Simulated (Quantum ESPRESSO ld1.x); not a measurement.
Input file for ld1.x (Quantum ESPRESSO 7.5):

```
 &input
    atom='U',
    iswitch=1,
    rel=1,
    lsd=1,
    dft='PZ',
    config='[Kr] 4d2',
    verbosity='high',
    prefix='ld1',
    max_out_wfc=37,
    file_charge='ld1.rho',
 /
```

Command: `OMP_NUM_THREADS=1 ld1.x < ld1.in > ld1.out`

It prints:

```
     Program LD1 v.7.5 starts

     --------------------------- All-electron run ----------------------------

     scalar relativistic calculation

     atomic number is 92.00
     dft =PZ   lsd =1 sic =0 latt =0  beta=0.20 tr2=1.0E-14
     Exchange-correlation= PZ
                           (   1   1   0   0   0   0   0)
     mesh =2141 r(mesh) =  99.30654 a.u. xmin = -8.00 dx = 0.00800
     1 Ry =  13.60569312 eV, c = 137.03599908

     n l     nl                  e(Ry)          e(Ha)          e(eV)
     1 0     1S 1( 1.00)   -8742.972983480   -4371.486491740-118954.2073959
     2 0     2S 1( 1.00)   -1809.414595941    -904.707297970 -24618.3397246
     2 1     2P 1( 3.00)   -1539.309381603    -769.654690802 -20943.3710674
     3 0     3S 1( 1.00)    -609.655249238    -304.827624619  -8294.7822320
     3 1     3P 1( 3.00)    -534.118626894    -267.059313447  -7267.0541288
     4 0     4S 1( 1.00)    -285.355466032    -142.677733016  -3882.4589018
     4 1     4P 1( 3.00)    -257.560358943    -128.780179472  -3504.2872044
     3 2     3D 1( 5.00)    -470.906311413    -235.453155706  -6407.0067628
     4 2     4D 1( 2.00)    -232.475363377    -116.237681688  -3162.9884528
     1 0     1S 2( 1.00)   -8742.962430391   -4371.481215195-118954.0638138
     2 0     2S 2( 1.00)   -1809.189955901    -904.594977950 -24615.2833412
     2 1     2P 2( 3.00)   -1539.111376437    -769.555688219 -20940.6770699
     3 0     3S 2( 1.00)    -609.497402136    -304.748701068  -8292.6346127
     3 1     3P 2( 3.00)    -533.947802181    -266.973901090  -7264.7299402
     4 0     4S 2( 1.00)    -284.800680605    -142.400340302  -3874.9106615
     4 1     4P 2( 3.00)    -257.014890725    -128.507445363  -3496.8657312
     3 2     3D 2( 5.00)    -470.693774036    -235.346887018  -6404.1150444
     4 2     4D 2( 0.00)    -231.927202961    -115.963601481  -3155.5303504

     final scf error:  5.3E-15 reached in  23 iterations

     Etot =  -51502.809326 Ry,  -25751.404663 Ha, -700731.418665 eV
     Total magnetization:    2.00 Bohr mag.

     Ekin =   61394.508769 Ry,   30697.254384 Ha,  835314.845743 eV
     Encl = -121896.674498 Ry,  -60948.337249 Ha,-1658488.745930 eV
     Eh   =    9675.722436 Ry,    4837.861218 Ha,  131644.910207 eV
     Exc  =    -676.366033 Ry,    -338.183017 Ha,   -9202.428685 eV

     normalization and overlap integrals

     s(1S/1S) =  1.000000  <r> =   0.0136  <r2> =    0.0003  r(max) =   0.0081
     s(1S/2S) = -0.054217
     s(1S/3S) = -0.023971
     s(1S/4S) = -0.013411
     s(2S/2S) =  1.000000  <r> =   0.0573  <r2> =    0.0039  r(max) =   0.0481
     s(2S/3S) = -0.015798
     s(2S/4S) = -0.008368
     s(2P/2P) =  1.000000  <r> =   0.0534  <r2> =    0.0035  r(max) =   0.0413
     s(2P/3P) = -0.011931
     s(2P/4P) = -0.006174
     s(3S/3S) =  1.000000  <r> =   0.1462  <r2> =    0.0244  r(max) =   0.1362
     s(3S/4S) = -0.006281
     s(3P/3P) =  1.000000  <r> =   0.1497  <r2> =    0.0260  r(max) =   0.1384
     s(3P/4P) = -0.005311
     s(4S/4S) =  1.000000  <r> =   0.2933  <r2> =    0.0968  r(max) =   0.2889
     s(4P/4P) =  1.000000  <r> =   0.3070  <r2> =    0.1068  r(max) =   0.3031
     s(3D/3D) =  1.000000  <r> =   0.1356  <r2> =    0.0214  r(max) =   0.1124
     s(3D/4D) = -0.004020
     s(4D/4D) =  1.000000  <r> =   0.3042  <r2> =    0.1058  r(max) =   0.2983
     s(1S/1S) =  1.000000  <r> =   0.0136  <r2> =    0.0003  r(max) =   0.0081
     s(1S/2S) = -0.054219
     s(1S/3S) = -0.023974
     s(1S/4S) = -0.013409
     s(2S/2S) =  1.000000  <r> =   0.0573  <r2> =    0.0039  r(max) =   0.0481
     s(2S/3S) = -0.015800
     s(2S/4S) = -0.008367
     s(2P/2P) =  1.000000  <r> =   0.0534  <r2> =    0.0035  r(max) =   0.0413
     s(2P/3P) = -0.011934
     s(2P/4P) = -0.006171
     s(3S/3S) =  1.000000  <r> =   0.1461  <r2> =    0.0244  r(max) =   0.1362
     s(3S/4S) = -0.006281
     s(3P/3P) =  1.000000  <r> =   0.1497  <r2> =    0.0260  r(max) =   0.1384
     s(3P/4P) = -0.005310
     s(4S/4S) =  1.000000  <r> =   0.2933  <r2> =    0.0968  r(max) =   0.2889
     s(4P/4P) =  1.000000  <r> =   0.3071  <r2> =    0.1068  r(max) =   0.3031
     s(3D/3D) =  1.000000  <r> =   0.1356  <r2> =    0.0214  r(max) =   0.1124
     s(3D/4D) = -0.004019
     s(4D/4D) =  1.000000  <r> =   0.3043  <r2> =    0.1059  r(max) =   0.2983

     ------------------------ End of All-electron run ------------------------
```

Run on one thread of a shared host, so times are rough (Intel(R) Xeon(R) Processor @ 2.60GHz): 0.68 s of CPU time, 0.71 s wall, 23 iterations on 2141 mesh points.
